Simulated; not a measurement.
A set of 12 reactions (redistribution), with CCSD(T)/CBS values in kJ/mol:

```csv
reaction,ΔE
`[F][InH][SeH]` + `[OH][GaH][SH]` → `[OH][GaH][SeH]` + `[F][InH][SH]`,8.1
`BCC(B)C` + `C=N[SiH](O)Br` → `B[SiH](Br)N=C` + `BCC(C)O`,205.6
`[F][InH][SeH]` + `CBCC(O)=S` → `O[C](=S)[InH][F]` + `CBC[SeH]`,113.2
`N[SiH](N)[GeH3]` + `CC#C[SiH3]` → `CC#[C][GeH3]` + `N[SiH](N)[SiH3]`,38.8
`[SiH3][O][Cd][O][SiH3]` + `[SiH3][SiH2]Cl` → `[SiH3][O][Cd][Cl]` + `[SiH3]O[SiH2][SiH3]`,-101.3
`CB(C)BN` + `[AlH2][NH][AlH2]` → `CBBN` + `C[N]([AlH2])[AlH2]`,105.1
`N[SiH](N)S` + `[F][Al]1[BH][CH2]1` → `N[SiH](F)S` + `[NH2][Al]1[BH][CH2]1`,9.8
`[NH2][Mo]([NH2])(=[O])=[O]` + `[CH3][AlH][Br]` → `[CH3][Mo]([NH2])(=[O])=[O]` + `[NH2][AlH][Br]`,-34.2
`[NH2][Mo](=[O])([F])=[S]` + `CBBC` → `[CH3][Mo]([NH2])(=[O])=[S]` + `CBBF`,-12.0
`O[SiH2]C(F)[TeH]` + `N[SiH2]B(F)F` → `O[SiH2]B(F)F` + `N[SiH2]C(F)[TeH]`,-3.9
`CO[SiH2][SiH2]Cl` + `[SiH3]N[SiH2]S` → `[SiH3]N[SiH2][SiH2]Cl` + `CO[SiH2]S`,3.8
`[CH3][SnH]([OH])[OH]` + `[NH2][Zn][NH2]` → `[CH3][SnH]([NH2])[OH]` + `[NH2][Zn][OH]`,5.5
```

Calculated with an electronic-structure code (gas phase, PBE0-D4/def2-TZVP geometries, no zero-point term in ΔE). CBS: MP2 limit from def2 TZ/QZ plus the TZ coupled-cluster correction, frozen cores. This one scheme is used for every species. DFT in def2-TZVPP. B3LYP here is the variant with VWN-RPA as its local correlation; programs differ in this. Elements past krypton have def2 core potentials. For Br, Cd, Ga, Ge, In, Mo, Se, Sn, Te outer-core shells are correlated without core-valence functions, which leaves a few kJ/mol of doubt a bond. Scalar relativity is left out up to krypton. One conformer a species, not always the lowest. Close contacts that the SMILES don't draw, and that count in the energies: Br···B 2.40 Å in `B[SiH](Br)N=C`; Se···B 2.35 Å in `CBC[SeH]`.

Q: Give the mean, mean absolute and largest difference (level minus CCSD(T)/CBS, kJ/mol) for: B3LYP-D4, B2PLYP, r2SCAN, B3LYP, MP2/def2-TZVPP, SCS-MP2/def2-TZVPP, CCSD/def2-TZVPP, CCSD(T)/def2-TZVPP, HF/def2-QZVPP, MP2/def2-QZVPP, SCS-MP2/def2-QZVPP, HF/CBS(def2), MP2/CBS(def2), CCSD/CBS(def2). (An estimate is asked.)

A: the program gave:
```tsv
level	mean	mean absolute	largest
B3LYP-D4	-0.1	4.4	-18.6
B2PLYP	1.3	3.2	11.2
r2SCAN	3.1	4.9	25.2
B3LYP	1.3	5.8	-21.8
MP2/def2-TZVPP	1.5	3.8	18.1
SCS-MP2/def2-TZVPP	-0.1	2.1	6.8
CCSD/def2-TZVPP	-1.5	2.7	-6.5
CCSD(T)/def2-TZVPP	-1.4	2.5	-6.6
HF/def2-QZVPP	0.0	11.1	58.7
MP2/def2-QZVPP	2.3	3.6	21.4
SCS-MP2/def2-QZVPP	0.8	1.5	6.8
HF/CBS(def2)	0.0	11.1	58.8
MP2/CBS(def2)	2.9	3.7	22.1
CCSD/CBS(def2)	-0.1	2.3	11.1
```

The largest T1 diagnostic in the set is 0.025, for `[CH3][Mo]([NH2])(=[O])=[S]` (customary mark 0.02).

CCSD(T)/CBS is a level of theory with its own doubt, and the functionals carry their triple-zeta basis error, so these figures describe this set and don't rank the functionals.

Wall-clock times of runs on species here (5 to 15 atoms): PBE0-D4/def2-TZVPP single point (47 runs), 1.2 to 10 s each on 2 to 4 threads, plus one NVIDIA H100 GPU for one of the runs; B3LYP-D4/def2-TZVPP single point (47 runs), 1.9 to 14 s each on 2 to 4 threads, plus one NVIDIA H100 GPU for one of the runs; CCSD(T)/def2-QZVPP single point (4 runs), 13 to 14 s each on one NVIDIA H100 GPU, with 2 threads; PBE0-D4/def2-TZVP relaxation (47 runs), 9 s to 3.1 min each on 2 to 4 threads, plus one NVIDIA H100 GPU for 4 of the runs; PBE0-D4/def2-TZVP vibrational analysis (36 runs), 37 s to 4 min each on 2 to 4 threads, plus one NVIDIA H100 GPU for 3 of the runs; CCSD(T)/def2-TZVPP single point (45 runs), 2 s to 16 min each on 2 to 4 threads, plus one NVIDIA H100 GPU for 7 of the runs. They ran on various AMD EPYC, Arm Neoverse and Intel Xeon processors (where recorded). Some hosts and some GPUs were shared, and the program was a development build.
